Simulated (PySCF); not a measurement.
Al2(mu-NH2)2(Br)4 (Al₂Br₄H₄N₂), SMILES [NH2][Al]([Br])[Br].[NH2][Al]([Br])[Br] (of the two monomers; the molecule is their bridged dimer), neutral, multiplicity 1.

The structure is a stationary point at B3LYP-D3(BJ)/def2-SVP. The isomer is the one that the SMILES or the coordinates give; other isomers of the formula were not compared. One conformer was computed; it need not be the lowest.

All values below come from PBE/def2-SVP (PySCF).

Symmetry labels are those of the subgroup D2h that the program uses (full group D2h).

### Question
List the valence orbital energies around the gap with their symmetry. (An estimate is asked for; the answer gives what the named calculation found.)

### Answer

| orbital | symmetry | energy (eV) |
|---|---|---|
| HOMO−7 | Ag | -7.51 |
| HOMO−6 | B3u | -7.48 |
| HOMO−5 | B1u | -7.25 |
| HOMO−4 | Au | -7.19 |
| HOMO−3 | B1g | -7.16 |
| HOMO−2 | B2g | -7.11 |
| HOMO−1 | B2u | -7.08 |
| HOMO | B3g | -6.98 |
| LUMO | Ag | -1.09 |
| LUMO+1 | B3u | -0.52 |
| LUMO+2 | B2u | -0.12 |
| LUMO+3 | B1u | -0.09 |
